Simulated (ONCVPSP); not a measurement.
## Pseudopotential generation for thorium (Th): ONCV, PBE, scalar-relativistic.

The input file (ONCVPSP 4.0.1):

```
# ATOM AND REFERENCE CONFIGURATION
# atsym  z   nc   nv     iexc    psfile
  Th 90.00   13    4        4      upf
#
#   n    l    f
    1    0    2.00
    2    0    2.00
    2    1    6.00
    3    0    2.00
    3    1    6.00
    3    2   10.00
    4    0    2.00
    4    1    6.00
    4    2   10.00
    4    3   14.00
    5    0    2.00
    5    1    6.00
    5    2   10.00
    6    0    2.00
    6    1    6.00
    6    2    2.00
    7    0    2.00
#
# PSEUDOPOTENTIAL AND OPTIMIZATION
# lmax
    3
#
#   l,   rc,      ep,       ncon, nbas, qcut
    0    2.35    0.00    4    7    6.70
    1    2.35    0.00    4    7    6.30
    2    3.75    0.00    3    8    3.70
    3    2.35    0.37    4    7    5.10
#
# LOCAL POTENTIAL
# lloc, lpopt,  rc(5),   dvloc0
    3    5    2.35    0.00
#
# VANDERBILT-KLEINMAN-BYLANDER PROJECTORs
# l, nproj, debl
    0    3    1.30
    1    1    3.40
    2    2    2.10
    3    0    3.00
#
# MODEL CORE CHARGE
# icmod, fcfact, rcfact
    3    5.50    1.65
#
# LOG DERIVATIVE ANALYSIS
# epsh1, epsh2, depsh
   -3.00    5.00    0.02
#
# OUTPUT GRID
# rlmax, drl
    6.00    0.01
#
# TEST CONFIGURATIONS
# ncnf
    4
# nvcnf
#   n    l    f
    4
    6    0    2.00
    6    1    6.00
    6    2    2.00
    7    0    1.00
#
    4
    6    0    2.00
    6    1    6.00
    6    2    2.00
    7    0    0.00
#
    4
    6    0    2.00
    6    1    6.00
    6    2    1.00
    7    0    0.00
#
    4
    6    0    2.00
    6    1    6.00
    6    2    3.00
    7    0    1.00
#
```

Command:

```bash
oncvpsp.x < Th.dat > Th.out
```

Resulting log (shortened: citation, most of the input echo, consistency checks and plot data are left out):

```
ONCVPSP  (Optimized Norm-Conservinng Vanderbilt PSeudopotential)
scalar-relativistic version 4.0.1

#   n    l    f        energy (Ha)
    1    0    2.00    -4.0447726E+03
    2    0    2.00    -7.5002768E+02
    2    1    6.00    -6.2731186E+02
    3    0    2.00    -1.8798096E+02
    3    1    6.00    -1.5373640E+02
    3    2   10.00    -1.2311314E+02
    4    0    2.00    -4.7265239E+01
    4    1    6.00    -3.6074796E+01
    4    2   10.00    -2.4498755E+01
    4    3   14.00    -1.2105413E+01
    5    0    2.00    -1.0409848E+01
    5    1    6.00    -7.0031637E+00
    5    2   10.00    -3.3403573E+00
    6    0    2.00    -1.6863240E+00
    6    1    6.00    -8.5732192E-01
    6    2    2.00    -1.1335384E-01
    7    0    2.00    -1.6218863E-01

Reference configufation results
  iterations    23
  all-electron total energy (Ha)   -2.64476124D+04

Begin loop to  construct optimized pseudo wave functions
and semi-local pseudopoentials for all angular momenta

   Wellstate for l =  0  n =  8
     eigenvalue =   1.1378
     asymptotic potential =   1.6378
     half-point radius =  4.2187

Calculating optimized projector #   1

 for l=   0

    Fraction of norm inside rc  0.940619
    Optimizing pswf for qcut=   6.71 a_B^-1,  ecut=  22.49 Ha
    Residual kinetic energy error=  7.28D-08 Ha
 ERROR pspot:  first pseudo wave function has node,          program will stop
 ERROR pspot: try changing psp parameters for this l
```

The run stopped because the optimised pseudo-wave of the first projector has a node, so the radial equation cannot be inverted for a potential.

The run took about 0.32 s on one core of a shared server CPU.
